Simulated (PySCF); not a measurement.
Method: PySCF 2.14.0 with TPSSh-D3(BJ)/def2-TZVP // r2SCAN-D4/def2-SVP. Gas-phase values, no solvent. One relaxed conformer stands for a flexible species; it need not be the lowest. 

Reference species: [W(NH2)4(CH3)2] (neutral, multiplicity 1).

```json
{
  "HOMO–LUMO gap": "3.77 eV",
  "coordination_number": "6",
  "HOMO": "-5.65 eV"
}
```

After one change: the HOMO–LUMO gap falls by 0.07 eV; the coordination number hardly moves; the HOMO falls by 0.42 eV.

Task: What was changed between the two runs? The new species is one of these.
A) [W(NH2)6]
B) [W(NH2)3(CH3)3]
C) [W(NH2)(CH3)5]
D) [W(NH2)5(CH3)]

Result: B, [W(NH2)3(CH3)3]
